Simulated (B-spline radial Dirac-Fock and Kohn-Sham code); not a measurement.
**Elastic electron scattering at 10 keV, Pm to Ra**

Model: relativistic (Dirac) partial waves in the static field of the Dirac-Fock atom with Furness-McCarthy exchange, without polarisation or absorption potentials. Program: a radial B-spline solver. σ_tr1 and σ_tr2 weight the cross section with 1 − P₁ and 1 − P₂ of cos θ; "backward" is the share scattered beyond 90°.

```tsv
Z	element	σ (a₀²)	σ_tr1 (a₀²)	σ_tr2 (a₀²)	backward (%)	dσ/dΩ at 90° (a₀²/sr)
61	Pm	3.45	0.117	0.205	0.92	0.00612
62	Sm	3.39	0.119	0.208	0.96	0.00622
63	Eu	3.33	0.122	0.211	1.0	0.00630
64	Gd	3.40	0.124	0.215	1.0	0.00638
65	Tb	3.20	0.127	0.217	1.1	0.00646
66	Dy	3.14	0.129	0.220	1.2	0.00653
67	Ho	3.09	0.132	0.222	1.2	0.00659
68	Er	3.03	0.134	0.225	1.3	0.00666
69	Tm	2.97	0.137	0.227	1.3	0.00671
70	Yb	2.92	0.139	0.229	1.4	0.00676
71	Lu	3.00	0.142	0.232	1.4	0.00681
72	Hf	3.03	0.144	0.235	1.4	0.00686
73	Ta	3.05	0.147	0.238	1.4	0.00690
74	W	3.06	0.150	0.240	1.5	0.00694
75	Re	3.06	0.152	0.243	1.5	0.00698
76	Os	3.05	0.155	0.246	1.5	0.00703
77	Ir	3.04	0.157	0.249	1.6	0.00707
78	Pt	2.92	0.160	0.251	1.7	0.00712
79	Au	2.90	0.162	0.254	1.7	0.00716
80	Hg	2.98	0.165	0.257	1.7	0.00722
81	Tl	3.17	0.168	0.260	1.6	0.00728
82	Pb	3.31	0.170	0.262	1.6	0.00734
83	Bi	3.43	0.173	0.265	1.5	0.00741
84	Po	3.52	0.176	0.268	1.5	0.00749
85	At	3.60	0.178	0.271	1.5	0.00758
86	Rn	3.66	0.181	0.275	1.5	0.00768
87	Fr	4.14	0.184	0.278	1.4	0.00779
88	Ra	4.52	0.186	0.281	1.3	0.00791
```

Values without a named source are computed, but for edge energies of neutral atoms, which are taken from tables.
